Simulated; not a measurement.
Ra5+, configuration [Hg] 6p3 (the NIST ground configuration).

Calculated with a radial shooting solver on a logarithmic mesh with Libxc functionals: non-relativistic Kohn-Sham, r2SCAN, spin-polarised, spherical densities, point nucleus; open shells are filled with parallel spins first (spin-orbit coupling, left out, can overturn this in heavy ions); meta-GGA in the generalised Kohn-Sham scheme; relativity is left out, which matters for an element this heavy.

Energy parts (Ry):
total: -46187.1203
kinetic: 46177.6037
electron-nucleus: -109339.4180
Hartree: 17783.4936
exchange-correlation: -808.7996

Orbitals (lengths in bohr, moments of r in powers of bohr; <r^-3> diverges for s and p1/2; r(max) is where P^2 peaks):
| orbital | occ. | eigenvalue (Ry) | r(max) | <r^-3> |
|---|---|---|---|---|
| 1s up | 1 | -6740.365 | 0.01141 | - |
| 1s down | 1 | -6740.353 | 0.01141 | - |
| 2s up | 1 | -1161.877 | 0.06181 | - |
| 2s down | 1 | -1161.876 | 0.06181 | - |
| 2p up | 3 | -1121.803 | 0.04789 | 24470 |
| 2p down | 3 | -1121.795 | 0.04789 | 24470 |
| 3s up | 1 | -290.6688 | 0.1675 | - |
| 3s down | 1 | -290.6661 | 0.1675 | - |
| 3p up | 3 | -271.3262 | 0.1571 | 5491 |
| 3p down | 3 | -271.3203 | 0.1571 | 5490 |
| 3d up | 5 | -235.2575 | 0.1230 | 990.4 |
| 3d down | 5 | -235.2510 | 0.1230 | 990.4 |
| 4s up | 1 | -73.74271 | 0.3675 | - |
| 4s down | 1 | -73.73295 | 0.3676 | - |
| 4p up | 3 | -64.92156 | 0.3650 | 1380 |
| 4p down | 3 | -64.91009 | 0.3650 | 1380 |
| 4d up | 5 | -48.56992 | 0.3539 | 226.2 |
| 4d down | 5 | -48.55722 | 0.3539 | 226.2 |
| 4f up | 7 | -26.17709 | 0.3052 | 55.82 |
| 4f down | 7 | -26.16360 | 0.3052 | 55.84 |
| 5s up | 1 | -18.19551 | 0.7719 | - |
| 5s down | 1 | -18.16809 | 0.7727 | - |
| 5p up | 3 | -14.92200 | 0.8003 | 301.7 |
| 5p down | 3 | -14.89638 | 0.8011 | 300.8 |
| 5d up | 5 | -9.30850 | 0.8756 | 39.82 |
| 5d down | 5 | -9.27139 | 0.8760 | 40.04 |
| 6s up | 1 | -5.50388 | 1.670 | - |
| 6s down | 1 | -5.20292 | 1.658 | - |
| 6p up | 3 | -4.53565 | 1.812 | 56.92 |
| 6p down | 0 | -4.22401 | 1.806 | 58.52 |

The highest occupied level is 6p up at -61.711 eV. Summed over all electrons, <r^2> = 42.88 bohr^2, which gives a Langevin (diamagnetic) susceptibility term of -34 x 10^-6 cm^3/mol. The electron density at the nucleus is 4.911e+05 e/bohr^3. Virial ratio -V/T = 2.00021. Spin moment in Bohr magnetons: 3. The spin density at the nucleus is -1.949 e/bohr^3 (1s -0.499, 2s 0.092, 3s 0.231, 4s 0.218, 5s 1.321, 6s -3.313). For comparison, the ionisation energy in NIST's Atomic Spectra Database is 64 eV (theoretical). In exact Kohn-Sham theory the highest level is minus the ionisation energy, but local and semilocal functionals leave it too shallow, through self-interaction and a potential that decays too fast; potentials with the right tail come closer.

Run time: the calculation behind this took 0.2 s on one thread (processor not recorded).
